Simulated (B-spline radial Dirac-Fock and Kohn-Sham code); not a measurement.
## Db³⁺: input and output of one calculation

ΔSCF core binding energies without Breit or QED terms, calculated with a radial B-spline solver. Keys: rel is the Hamiltonian (dirac, or spin-free x2c and nr, where L3 and M5 stand for the whole 2p and 3d shells), method is hf or an exchange,correlation pair (spin-unpolarised, also for the hole states), nuc the nuclear model, radius_factor scales its radius, rmax is the box in bohr, h the logarithmic mesh step, order the B-spline order, points the quadrature points per cell, c_factor scales the speed of light, and damp, ndamp, maxit and tol steer the iteration. The run stops when the commutator error falls below 10·tol·max(1, Z/10), or the numerical noise floor, and the energy has settled to about 1e-8 Ha; the virial ratio is −V/T.

Input (task.json):

```json
{"items": [{"Z": 105, "q": 3, "cfg": [[1, 0, 2], [2, 0, 2], [2, 1, 6], [3, 0, 2], [3, 1, 6], [3, 2, 10], [4, 0, 2], [4, 1, 6], [4, 2, 10], [4, 3, 14], [5, 0, 2], [5, 1, 6], [5, 2, 10], [5, 3, 14], [6, 0, 2], [6, 1, 6], [6, 2, 2]], "A": 268, "rrms": 5.9599, "do": "settings", "holes": ["K", "L3", "M5"],
  "settings": [{"rel": "dirac", "method": "hf", "nuc": "fermi", "radius_factor": 1.0, "rmax": 45.0, "h": 0.3, "order": 8, "points": 10, "c_factor": 1.0, "maxit": 60, "damp": 0.5, "ndamp": 3, "tol": 1e-08}]}]}
```

Command: `python xray2_run.py task.json out`

Ground-state iterations:

```
iter   energy (Ha)        error
   1   -39691.05660091  6.53e+00
   2   -39696.20265671  3.50e-01
   3   -39696.49396512  1.37e-01
   4   -39696.52830437  5.68e-02
   5   -39696.53284761  1.19e-02
   6   -39696.53329560  1.31e-03
   7   -39696.53330323  1.14e-04
   8   -39696.53330333  8.94e-05
   9   -39696.53330344  6.79e-06
  10   -39696.53330344  1.81e-07
```

The ground state converged in 10 iterations, with total energy -39696.53330 Ha, virial ratio 1.74838 and highest orbital energy -31.36 eV. ΔSCF binding energies: K (1s) 161945.6 eV, L3 (2p3/2) 23517.1 eV, M5 (3d5/2) 5198.4 eV.
